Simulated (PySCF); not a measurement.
**Astatine: a sound run and one with changed settings**

Sound run: At²⁺ [Xe] 4f14 5d10 6s2 6p3, At³⁺ [Xe] 4f14 5d10 6s2 6p2. Calculation: PySCF 2.14, in def2-SVP with the def2 core potential (60 electrons) (4s4p2d, 26 functions); a scalar-relativistic core potential. In the sound run the correlated levels freeze 5s2 5p6 5d10 outside the core potential. The sound run starts from symmetry-adapted Hartree-Fock orbitals and uses a fine grid where one is needed.

Changed run: all electrons correlated in a basis built for the valence shell.

```tsv
species	method	sound run (hartree)	changed run (hartree)	converged
At²⁺	MP2	-260.44577	-260.47212	yes
At³⁺	MP2	-259.40168	-259.42657	yes
```

Ionisation energy of At²⁺:

```tsv
method	sound run (eV)	changed run (eV)
UHF	28.191	28.191
MP2	28.411	28.451
SCS-MP2	28.333	28.350
```

A valence basis has no tight correlating functions, so it recovers only part of the core correlation, and not evenly between atom and ion.

For comparison, NIST gives 26.58 ± 0.05 eV between the lowest levels.

Run times: 10 of the runs behind this (PySCF) took 0.01 to 0.64 s of wall time each (median 0.08 s), on one thread of Arm Neoverse V2. The hosts were shared with other jobs, which can slow a run. Work shared with other runs, such as the integrals, isn't counted.
